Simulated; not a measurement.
Born–Oppenheimer molecular dynamics of C$_{4}$H$_{8}$FNS (15 atoms, charge 0, multiplicity 1). It starts from a relaxed structure.

Level of theory: RKS PBE-D4/STO-3G.

* ensemble: NVT, Langevin thermostat
* time step: 0.25 fs
* steps asked: 257
* set temperature: 500 K
* friction: 0.05 /fs
* seed: 694888

First frame:

```xyz
15
Properties=species:S:1:pos:R:3
C 0.292 -2.501 0.356
S 0.223 -0.841 1.135
C 0.162 0.189 -0.329
N 0.506 -0.458 -1.598
C -0.296 1.476 -0.273
C -0.844 2.126 1.005
F 0.154 2.837 1.735
H -0.355 -2.544 -0.539
H 1.322 -2.785 0.060
H -0.065 -3.234 1.102
H 0.598 0.315 -2.321
H 1.480 -0.881 -1.520
H -0.237 2.102 -1.178
H -1.282 1.319 1.660
H -1.680 2.832 0.735
```

**Question.** What does the run give?

**Answer.** The run went to its last step.

```json
{"steps done": "257", "time covered": "64.25 fs", "mean temperature over the second half": "412 K", "spread of the potential energy over the second half": "6.2 meV per atom", "mean potential energy of the second half above the start": "42.2 meV per atom"}
```

The mean temperature of the second half is 18 % below the set value. A run of 0.064 ps of so small a system gives no equilibrium averages. Limits of this set-up: minimal basis.

**Question.** What happens to the structure?

**Answer.** The same pairs are bonded in the first frame and the last. Pairs count as bonded within 1.25 times the sum of covalent radii (0.12 Å more for H–H). This is one draw of velocities; another would differ in detail.

**Question.** How do temperature and energy run in time?

**Answer.** 
```
time (fs)  T (K)  potential energy less start (eV)
        0    467                             0.000
        3    340                             0.395
        6    284                             0.521
        9    421                             0.359
       12    256                             0.517
       15    278                             0.380
       18    275                             0.356
       21    459                             0.343
       24    437                             0.549
       27    351                             0.818
       30    419                             0.734
       33    559                             0.558
       36    335                             0.885
       39    469                             0.673
       42    480                             0.572
       45    431                             0.620
       48    428                             0.525
       51    386                             0.641
       54    371                             0.630
       57    425                             0.585
       60    382                             0.711
       63    452                             0.515
```

Time of the run: 12 min on 1 thread of Arm Neoverse V1, with other jobs on the host, peak memory 0.091 GiB.
